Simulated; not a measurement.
C₁₂H₈I₂ (relaxed from a model of dibenziodolium iodide, whose bonding it doesn't keep) was relaxed with r2SCAN-D4 (def2-SVP) in these states: charge -1 doublet, neutral singlet. The geometries follow in no particular order.

In the def2 sets I takes a core potential; there is no spin–orbit coupling.

A:

```xyz
22

I    -2.922   -0.453    0.949
C     1.679    0.227    3.135
C     1.159    1.376    2.533
C     0.507    1.279    1.303
C     0.356    0.042    0.652
C     0.892   -1.098    1.276
C     1.547   -1.015    2.508
I     0.712   -3.001    0.360
C    -1.727   -0.202   -0.782
C    -2.351   -0.242   -2.033
C    -1.586   -0.084   -3.190
C    -0.205    0.114   -3.097
C     0.407    0.150   -1.844
C    -0.339   -0.012   -0.663
H     2.190    0.290    4.100
H     1.261    2.349    3.021
H     0.092    2.172    0.825
H     1.952   -1.915    2.975
H    -3.431   -0.396   -2.100
H    -2.076   -0.117   -4.167
H     0.397    0.238   -4.001
H     1.488    0.298   -1.760
```

B:

| atom | x (Å) | y (Å) | z (Å) |
| --- | --- | --- | --- |
| I1 | -1.439 | -0.817 | 3.626 |
| C2 | 3.343 | -1.186 | 0.440 |
| C3 | 2.623 | -0.548 | 1.453 |
| C4 | 1.320 | -0.116 | 1.218 |
| C5 | 0.682 | -0.296 | -0.030 |
| C6 | 1.424 | -0.975 | -1.014 |
| C7 | 2.737 | -1.411 | -0.798 |
| I8 | 0.575 | -1.548 | -2.898 |
| C9 | -1.665 | 0.056 | 0.803 |
| C10 | -2.947 | 0.575 | 0.665 |
| C11 | -3.279 | 1.327 | -0.470 |
| C12 | -2.309 | 1.573 | -1.451 |
| C13 | -1.026 | 1.042 | -1.310 |
| C14 | -0.693 | 0.249 | -0.188 |
| H15 | 4.369 | -1.531 | 0.609 |
| H16 | 3.069 | -0.391 | 2.440 |
| H17 | 0.734 | 0.353 | 2.014 |
| H18 | 3.272 | -1.942 | -1.587 |
| H19 | -3.687 | 0.402 | 1.456 |
| H20 | -4.290 | 1.740 | -0.584 |
| H21 | -2.549 | 2.188 | -2.325 |
| H22 | -0.266 | 1.257 | -2.069 |

Judge from the bond lengths which geometry belongs to which state (an estimate).

A is the neutral singlet (I1–C9 2.119 Å, C6–I8 2.119 Å, C9–C10 1.398 Å); B is the charge -1 doublet (I1–C9 2.963 Å, C6–I8 2.144 Å, C9–C10 1.391 Å).

The charge -1 doublet has come apart into loosely held pieces.

Of two timed runs behind this (r2SCAN-D4/def2-SVP relaxation; inputs of 22 atoms), the shorter took 1.7 min of wall time and the longer 5.7 min, on 4 threads of Arm Neoverse V2. Launch command: `dft run in.yaml --threads 4 --pin off --events-out ev --progress --plain --max-ram 6963MiB`. The hosts were shared, so the times are rough. The program was a development build.
